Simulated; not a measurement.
Sg XV, configuration [Rn] 5f6. All-electron calculation, scalar-relativistic Kohn-Sham, LDA (Slater exchange, VWN5 correlation), spin-polarised, spherical densities, finite nucleus; open shells are filled with parallel spins first (spin-orbit coupling, left out, can overturn this in heavy ions); Fermi nuclear charge, rms radius 5.97 fm (estimated from 0.836 A^(1/3) + 0.57 fm). Program: a radial shooting solver on a logarithmic mesh with Libxc functionals.

X-ray form factor f0, the Fourier transform of the density (f0(0) = 92):

sin(theta)/lambda (1/angstrom),f0 (electrons)
0.05,91.547
0.1,90.221
0.15,88.114
0.2,85.365
0.25,82.143
0.3,78.623
0.4,71.322
0.5,64.441
0.6,58.436
0.8,49.040
1,42.061
1.25,35.385
1.5,30.216
2,22.462

Run time: the calculation behind this took 0.41 s (wall time) on one thread (processor not recorded).
